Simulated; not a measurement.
`C=[N][GeH]([F])[Cl]` → `[F][Ge][Cl]` + `C=N` at 600 K and 1 bar (germylene formation by 1,1-elimination).

Computed with an electronic-structure code on PBE0-D4/def2-TZVP structures; ΔE is electronic, products minus reactants. CCSD(T)/CBS adds triple-zeta CCSD(T) − MP2 to the extrapolated MP2 energy (def2 sets, frozen cores). This one scheme is used for every species. For Ge outer-core shells are correlated without core-valence functions, which leaves a few kJ/mol of doubt a bond. Scalar relativity is left out up to krypton. One conformer a species, not always the lowest.

| species | CCSD(T)/CBS energy (Eh) | H − E (kJ/mol) | S (J/(mol·K)) |
| --- | --- | --- | --- |
| `C=[N][GeH]([F])[Cl]` | -2730.30204 | 167.2 | 428.4 |
| `[F][Ge][Cl]` | -2635.75718 | 36.5 | 326.6 |
| `C=N` | -94.52360 | 129.6 | 259.4 |

H − E and S are ideal-gas, rigid-rotor, harmonic terms from PBE0-D4/def2-TZVP, for one conformer and one mirror image of each species. 1 Eh = 2625.50 kJ/mol, R = 8.31446 J/(mol·K).

Question: By hand: ΔE, ΔH, ΔS and ΔG.

Answer: ΔE = (-2635.75718) + (-94.52360) − (-2730.30204) = 0.02126 Eh = 55.8 kJ/mol. Δ(H − E) = 36.5 + 129.6 − 167.2 = -1.1, so ΔH = 54.7 kJ/mol. ΔS = 326.6 + 259.4 − 428.4 = 157.6 J/(mol·K). ΔG = 54.7 − 600 × (157.6)/1000 = -39.9 kJ/mol.

Question: By hand: the equilibrium constant, and the temperature at which ΔG would vanish if ΔH and ΔS stayed fixed.

Answer: log₁₀ K = −ΔG/(RT ln 10) = 3.5. ΔG = 0 at ΔH/ΔS = 347 K.

The number of gas molecules changes by +1, which sets the sign of ΔS. A doubt of 5 kJ/mol in ΔE shifts log₁₀ K by 0.4 here. Other conformers and mirror images would add mixing entropy, several J/(mol·K) or more a flexible species. These are equilibria of isolated gas molecules and say nothing of rates. Largest T1 diagnostic: 0.014 (customary marks: 0.02 for closed shells, 0.045 for open ones).

Wall times of runs on species here (3 to 8 atoms): PBE0-D4/def2-TZVP relaxation (3 runs), 8.5 to 28 s each; PBE0-D4/def2-TZVP vibrational analysis (3 runs), 11 to 76 s each. They ran on 2 to 4 threads of Intel Xeon 6975P-C (where recorded). Some hosts were shared, and the program was a development build.
